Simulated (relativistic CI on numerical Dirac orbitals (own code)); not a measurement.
Sg79+: sensitivity of the levels to the model

Base calculation: Dirac-Coulomb-Breit CI, KLI orbitals optimised for each configuration, QED by a radiative potential, unscaled Slater integrals.

CI space (outside the closed core [Ne]): 3s2 3p6 3d9, 3s2 3p5 3d10, 3s 3p6 3d10, 3s2 3p6 3d8 4s, 3s2 3p6 3d8 4p, 3s2 3p6 3d8 4d, 3s2 3p4 3d10 4s, 3s2 3p5 3d9 4s, 3s2 3p6 3d8 4f, 3s2 3p4 3d10 4p, 3s2 3p6 3d7 4s2, 3s2 3p5 3d9 4p, 3s2 3p4 3d10 4d, 3s2 3p6 3d7 4s 4p, 3s 3p5 3d10 4s, 3s2 3p5 3d9 4d, 3s2 3p6 3d7 4s 4d, 3s2 3p6 3d8 5s, 3s2 3p6 3d7 4p2, 3s2 3p5 3d8 4s2, 3s2 3p5 3d9 4f, 3s 3p5 3d10 4p, 3s2 3p6 3d8 5p, 3s 3p6 3d9 4s, 3s2 3p6 3d7 4p 4d, 3s2 3p6 3d8 5d, 3s2 3p5 3d8 4s 4p, 3s 3p5 3d10 4d, 3s2 3p6 3d8 5f, 3s2 3p6 3d8 5g, 3s2 3p6 3d7 4d2, 3p6 3d10 4s, 3s 3p6 3d9 4p, 3s2 3p5 3d8 4s 4d, 3s2 3p5 3d8 4p2, 3s2 3p4 3d9 4s2. Levels of other configurations are missing.

Variants: (1) QED terms removed. Shifts of the energy above 3s2 3p6 3d9 2D_5/2, in eV, for the lowest level and the first level of each name with at least 55 % of one term (blank where a level changes its place among those of its configuration and J or its character, or is not in the variant):

```
                  Level     Base    Δ(1)
     3s2 3p6 3d9 2D_5/2     0.00    0.00
     3s2 3p6 3d9 2D_3/2   368.97   -0.76
   3s2 3p5 3d10 2P°_3/2   997.69   +3.70
   3s2 3p5 3d10 2P°_1/2  2997.92   +4.16
     3s 3p6 3d10 2S_1/2  3435.74  +19.07
  3s2 3p6 3d8 4s 4F_9/2  3661.62   -7.02
  3s2 3p6 3d8 4s 2F_7/2  3667.05   -7.01
  3s2 3p6 3d8 4s 2S_1/2  3713.90   -7.00
 3s2 3p6 3d8 4p 2P°_1/2  3897.13   -1.65
  3s2 3p6 3d8 4s 4F_7/2  4030.69   -7.78
  3s2 3p6 3d8 4s 4F_5/2  4032.43   -7.78
  3s2 3p6 3d8 4s 2G_9/2  4052.24   -7.78
  3s2 3p6 3d8 4s 2G_7/2  4053.97   -7.77
  3s2 3p6 3d8 4s 2P_1/2  4059.89   -7.77
 3s2 3p6 3d8 4p 2H°_9/2  4235.27   -2.41
  3s2 3p6 3d8 4s 4F_3/2  4409.27   -8.54
3s2 3p6 3d8 4p 4G°_11/2  4576.41   -1.58
 3s2 3p5 3d9 4s 4F°_9/2  4629.88   -3.32
 3s2 3p5 3d9 4s 2F°_7/2  4636.52   -3.41
 3s2 3p5 3d9 4s 4D°_7/2  4674.55   -3.37
 3s2 3p5 3d9 4s 2P°_1/2  4694.92   -3.36
 3s2 3p5 3d9 4s 2P°_3/2  4695.41   -3.34
```

At this charge energies of transitions that change n are usually good to better than 1 %, and those within a shell (Δn = 0) to a few per cent.

Ionisation energy from the two ground configurations alone: base 10870.2 eV. The NIST ASD value (theoretical) is 10870 eV.

LS names give the leading component of a level, which can be under half, so a name can repeat, a term be missing and a line seem to break the LS rules.

Time and hardware: of two timed runs behind this, the shorter took 6.3 s of wall time and the longer 8.2 s, on one thread (processor not recorded).
